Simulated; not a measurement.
Consider the ligand exchange at the In–N bond: `[NH2][In]([Cl])[Cl]` + `N=C=O` → `O=C=[N][In]([Cl])[Cl]` + NH₃.

Program: an electronic-structure code. Geometries: PBE0-D4/def2-TZVP. ΔE: electronic, gas phase. CBS: MP2 limit from def2 TZ/QZ plus the TZ coupled-cluster correction, frozen cores. This one scheme is used for every species. Functionals use def2-TZVPP. B3LYP here is the variant with VWN-RPA as its local correlation; programs differ in this. HSE06 is defined as in plane-wave codes. Elements past krypton have def2 core potentials. For In outer-core shells are correlated without core-valence functions, which leaves a few kJ/mol of doubt a bond. Each species was taken in one conformer, which may not be the lowest.

```
             level  ΔE (kJ/mol)  difference from CCSD(T)/CBS
            PBE-D4        -31.1                         10.9
           BLYP-D4        -32.6                          9.4
            B97M-V        -41.7                          0.3
          HSE06-D4        -38.0                          4.0
          BHLYP-D4        -45.7                         -3.7
            revPBE        -31.5                         10.5
             B3LYP        -35.3                          6.7
         CAM-B3LYP        -36.3                          5.7
     CCSD/def2-SVP        -47.9                         -5.9
SCS-MP2/def2-TZVPP        -44.5                         -2.5
   CCSD/def2-TZVPP        -44.4                         -2.4
     HF/def2-QZVPP        -57.3                        -15.3
SCS-MP2/def2-QZVPP        -44.0                         -2.0
      HF/CBS(def2)        -57.4                        -15.4
     MP2/CBS(def2)        -42.5                         -0.5
    CCSD/CBS(def2)        -43.2                         -1.2
       CCSD(T)/CBS        -42.0                            0
```

Problem. What do rigid-rotor, harmonic-oscillator terms from PBE0-D4/def2-TZVP frequencies (298.15 K, 1 bar) make of the CCSD(T)/CBS value? (Best estimate.)

Solution. The calculation gave: ΔZPE = +2.5 kJ/mol, ΔH = -37.3 kJ/mol, ΔS = -2 J/(mol·K), ΔG = -36.6 kJ/mol. Modes under 50 cm⁻¹ make the entropy rough.

Largest T1 diagnostic among the species: 0.018.

In def2-TZVPP, CCSD(T) changes the Hartree–Fock value by +13.6 kJ/mol (the triples alone add +1.3 kJ/mol) and MP2 changes it by +13.1 kJ/mol. At CCSD(T), def2-SVP lies −4.7 kJ/mol from the extrapolated value and def2-TZVPP −1.2 kJ/mol. From BLYP to BHLYP (50 % exact exchange), in def2-TZVPP and without D4, ΔE moves by −13.3 kJ/mol.

CCSD(T)/CBS has its own doubt, a few kJ/mol and more with outer-core shells, so smaller differences from it don't rank the levels.

Wall-clock times of runs on species here (4 to 6 atoms): BLYP-D4/def2-TZVPP single point (4 runs), 0.46 to 3.3 s each; PBE0-D4/def2-TZVPP single point (4 runs), 0.46 to 4.7 s each; CCSD(T)/def2-SVP single point (4 runs), 0.51 to 5.5 s each; MP2/def2-QZVPP single point (2 runs), 11 to 20 s each; PBE0-D4/def2-TZVP relaxation (4 runs), 2.4 to 40 s each; CCSD(T)/def2-TZVPP single point (4 runs), 1.6 s to 2.5 min each. They ran on 2 to 4 threads of AMD EPYC 7R13 or Arm Neoverse V2 (where recorded). Some hosts were shared with other jobs. The program was a development build.
